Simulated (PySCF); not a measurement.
# Ionisation energy of Rn by level of theory

Rn [Rn] (1S) → Rn⁺ [Xe] 4f14 5d10 6s2 6p5 (2P), as a difference of total energies. Calculation: PySCF 2.14, in aug-cc-pVQZ-PP with ECP60MDF (7s7p5d3f2g, 92 functions); scalar relativity through the core potential. Correlated levels: valence: 5s2 5p6 5d10 frozen. The calculations carry no spin-orbit coupling.

Order these methods by the ionisation energy they give, lowest first.
A. LDA
B. MN15
C. r2SCAN0
D. UHF

D (10.748 eV), B (11.519 eV), C (11.699 eV), A (11.918 eV).

The reference lies between the lowest fine-structure levels, while these numbers refer to the centres of the terms.

Errors of the correlated levels include the incompleteness of this basis and the frozen core.

For comparison: 10.748 eV (measured; NIST Atomic Spectra Database, ionization energies).
